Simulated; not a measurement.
Neutral curium, configuration [Rn] 5f7 6d1 7s2.

Method: scalar-relativistic Kohn-Sham, PBE, spin-polarised, spherical densities, finite nucleus; open shells are filled with parallel spins first (spin-orbit coupling, left out, can overturn this in heavy ions); Fermi nuclear charge, rms radius 5.8153 fm; hard spherical wall at 1.5 bohr; computed with a radial shooting solver on a logarithmic mesh with Libxc functionals.

Energy parts (hartree):
| part | energy |
|---|---|
| total | -31093.5351 |
| kinetic | 37695.7334 |
| electron-nucleus | -80468.3481 |
| Hartree | 12204.2807 |
| exchange-correlation | -525.2011 |

Orbitals (lengths in bohr, moments of r in powers of bohr; <r^-3> diverges for s and p1/2):
orbital  occ.  eigenvalue (hartree)  <r^-3>
1s up       1             -4720.467       -
1s down     1             -4720.467       -
2s up       1             -890.3646       -
2s down     1             -890.3524       -
2p up       3             -727.0430   57020
2p down     3             -727.0322   57020
3s up       1             -221.8063       -
3s down     1             -221.7510       -
3p up       3             -176.9329   14040
3p down     3             -176.8743   14040
3d up       5             -140.3543    1498
3d down     5             -140.3043    1498
4s up       1             -52.32636       -
4s down     1             -52.28329       -
4p up       3             -37.76667    3734
4p down     3             -37.73044    3731
4d up       5             -23.92227   363.9
4d down     5             -23.88190   363.6
4f up       7              -9.51814   81.67
4f down     7              -9.45915   81.67
5s up       1              -7.20736       -
5s down     1              -7.04179       -
5p up       3              -2.91499   829.2
5p down     3              -2.71759   838.5
5d up       5               1.52436   70.65
5d down     5               1.73983   71.22
5f up       7               6.13520   14.26
5f down     0               6.35712   14.29
6s up       1               5.42445       -
6s down     1               5.61107       -
6p up       3               8.26051   722.3
6p down     3               8.43438   719.8
6d up       1              11.86403   93.75
6d down     0              12.02903   93.74
6f up       0              16.05113   26.83
6f down     0              16.21072   26.93
7s up       1              20.89708       -
7s down     1              21.05559       -
7p up       0              24.59269    1094
7p down     0              24.74954    1094
7d up       0              28.44685   132.9
7d down     0              28.60191   133.0

The highest occupied level is 7s down at 572.95 eV. The configuration is held as typed, so some empty levels lie below it. The spin density at the nucleus is -80.9 e/bohr^3 (1s -0.7, 2s -13.4, 3s -39.8, 4s 46.1, 5s -115.4, 6s 37.1, 7s 5.1). Spin moment in Bohr magnetons: 8. The pressure on the wall is 314000 GPa. The electron density at the nucleus is 9.672e+06 e/bohr^3 (large components only).

The calculation behind this took 0.33 s of wall time on one thread (processor not recorded).
